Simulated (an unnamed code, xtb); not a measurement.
Final energies of Ga(OH)3, multiplicity 1 in kcal/mol relative to the start "T-shaped", each level at its own relaxed geometry (xtb for GFN2-xTB, else the unnamed code in def2-TZVP; correlated levels with the program's default frozen cores; the unnamed code runs restricted). An optimiser finds the nearest stationary point, so a lower structure may exist.

MP2 started from a stationary point reached with PBE/def2-TZVP, and so inherits that basin.

The structure taken as zero, at frozen-core MP2/def2-TZVP:

```xyz
7

Ga     0.0000     0.0000     0.0000
O     -0.8481     0.0000     1.5611
H     -1.8085     0.0000     1.4670
O     -0.9279     0.0000    -1.5151
H     -0.3661     0.0000    -2.2997
O      1.7760     0.0000    -0.0461
H      2.1746     0.0000     0.8327
```
Charge 0, spin multiplicity 1.

| start | ends at MP2 as | GFN2-xTB | PBE | PBE0 | MP2 |
|---|---|---|---|---|---|
| T-shaped | same bonds, trigonal planar (C3h) | 0.0 | 0.0 | 0.0 | 0.0 |
| trigonal planar | same bonds, trigonal planar (Cs); against the zero: another conformation or arrangement | 3.8 | 1.6 | 1.8 | … |

Problem. Estimate the withheld MP2 energies.

Solution. 
- trigonal planar, MP2: 1.9
